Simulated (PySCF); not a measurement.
Isomers of C7H9NO, one GFN2-xTB conformer each. Single-point energies are computed at PBE0/pcSseg-1 (PySCF, gas phase, no added dispersion term), electronic only.

```tsv
SMILES	GFN2-xTB relative energy (kJ/mol)
COCc1ccncc1	0.0
C=CC(=C)/C=C/C(N)=O	146.3
C#CC(=O)NCCC=C	196.5
```

Conformers: `[CH3:1][O:2][CH2:3][c:4]1[cH:5][cH:6][n:7][cH:8][cH:9]1` with C1–O2–C3–C4 -179°, O2–C3–C4–C5 0°; `[CH2:1]=[CH:2][C:3](=[CH2:4])/[CH:5]=[CH:6]/[C:7]([NH2:8])=[O:9]` with C1–C2–C3–C4 149°, C2–C3–C5–C6 -27°, C5–C6–C7–N8 179°, C6–C7–N8–H 180° and -1°; `[CH:1]#[C:2][C:3](=[O:4])[NH:5][CH2:6][CH2:7][CH:8]=[CH2:9]` with C2–C3–N5–C6 178°, C3–N5–C6–C7 -115°, N5–C6–C7–C8 66°, C6–C7–C8–C9 119°.

What does PBE0/pcSseg-1 give for the same structures?

```tsv
SMILES	PBE0/pcSseg-1 E (Eh)	PBE0/pcSseg-1 (kJ/mol)	GFN2-xTB (kJ/mol)	point group
COCc1ccncc1	-401.59768	0.0	0.0	Cs
C=CC(=C)/C=C/C(N)=O	-401.57910	48.8	146.3	C1
C#CC(=O)NCCC=C	-401.53230	171.7	196.5	C1
```

Both levels put the same isomer lowest; measured from each level's own lowest isomer, the values differ by up to 97.5 kJ/mol (C=CC(=C)/C=C/C(N)=O: 146.3 against 48.8). As drawn, the lowest has an aromatic ring, which the highest lacks; the highest has a C=O bond, a C≡C bond and an N–H bond, which the lowest lacks.

Which frontier levels, dipoles and rotational constants go with these structures?

```
             SMILES  HOMO (eV, PBE0/pcSseg-1)  LUMO (eV)  dipole (D)       A, B, C (MHz)
        COCc1ccncc1                     -7.23      -0.62        3.76  5071, 907.8, 777.5
C=CC(=C)/C=C/C(N)=O                     -6.77      -1.61        3.69  3050, 889.0, 718.2
     C#CC(=O)NCCC=C                     -7.37      -0.86        3.90  3115, 820.2, 787.7
```

Timing: 3 timed runs behind this (PBE0/pcSseg-1 NMR shielding; inputs of 18 atoms) took 28 to 40 s of wall time each, on one thread (processor not recorded).
